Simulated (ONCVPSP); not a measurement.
# Plane-wave convergence, ONCV potential for lutetium

ONCVPSP 4.0.1 input, shortened (lines: element, Z, core and valence counts, functional; n l f; lmax; l rc ep ncon nbas qcut; lloc lpopt rc5 dvloc0; l nproj debl; icmod fcfact rcfact), PBEsol, fully relativistic:

```
  Lu 71.00    9    5  -116133      upf
    1    0    2.00
    2    0    2.00
    2    1    6.00
    3    0    2.00
    3    1    6.00
    3    2   10.00
    4    0    2.00
    4    1    6.00
    4    2   10.00
    4    3   14.00
    5    0    2.00
    5    1    6.00
    5    2    2.00
    6    0    1.00
    3
    0    2.05    0.00    4    7    6.80
    1    1.35    0.00    3    7    7.10
    2    3.55    0.00    4    9    4.00
    3    0.65    0.00    5   10   25.00
    4    4    0.50    3.00
    0    3    2.10
    1    2    0.70
    2    2    0.70
    3    1    3.50
    1    0.25    0.00
```

Open shells are filled in proportion to 2j + 1.

In the p channel the program set the typed energies aside and used -1.059, 0.250 Ha (j = l + 1/2; the other j can differ).

Problem. For each optimised wave give the share of its norm inside rc, the residual kinetic energy above qcut (Ha) and the cutoffs (Ha) for errors of 10, 1, 0.1 and 0.01 mHa per electron.

Solution.

| wave | norm inside rc | residual KE | 10 mHa | 1 mHa | 0.1 mHa | 0.01 mHa |
| --- | --- | --- | --- | --- | --- | --- |
| 5s | 0.972 | 1.7e-07 | 9.4 | 13.7 | 16.8 | 19.1 |
| 6s | 0.072 | 3.0e-07 | 4.1 | 12.5 | 16.5 | 19.4 |
| s projector 3 | 0.118 | 4.8e-06 | 11.2 | 16.1 | 19.4 | 22.4 |
| 5p j=3/2 | 0.484 | 2.7e-04 | 16.2 | 22.1 | 50.5 | 118.9 |
| p projector 2 j=3/2 | 0.072 | 8.5e-05 | 8.7 | 19.5 | 25.3 | 73.7 |
| 5p j=1/2 | 0.581 | 3.8e-04 | 15.8 | 22.6 | 72.2 | 130.3 |
| p projector 2 j=1/2 | 0.069 | 1.2e-04 | 7.2 | 19.7 | 26.1 | 62.3 |
| 5d j=5/2 | 0.656 | 4.2e-06 | 4.4 | 5.7 | 6.7 | 7.6 |
| d projector 2 j=5/2 | 0.220 | 4.8e-05 | 5.0 | 6.5 | 7.6 | 14.6 |
| 5d j=3/2 | 0.704 | 5.3e-06 | 4.6 | 5.9 | 6.8 | 7.7 |
| d projector 2 j=3/2 | 0.224 | 5.6e-05 | 5.1 | 6.5 | 7.7 | 16.7 |
| 4f j=7/2 | 0.528 | 1.6e-04 | 250.3 | 284.8 | 376.3 | 1509.9 |
| 4f j=5/2 | 0.542 | 1.6e-04 | 251.5 | 285.5 | 374.0 | 1006.0 |

The occupied waves need 286 Ha and 376 Ha for 1 and 0.1 mHa. Note: ghosts flagged at negative energy: s at -623.3 eV, p3/2 at -336.7 eV, d5/2 at -97.0 eV, p1/2 at -264.3 eV, d3/2 at -84.7 eV and 1 more; GHOST(+) flagged for s at 337.3 eV. A true bound ghost makes a file unfit for plane-wave use. 1 of 4 tests not solved or not reliable.

The ONCVPSP run behind this took 12 s on one thread (processor not recorded).
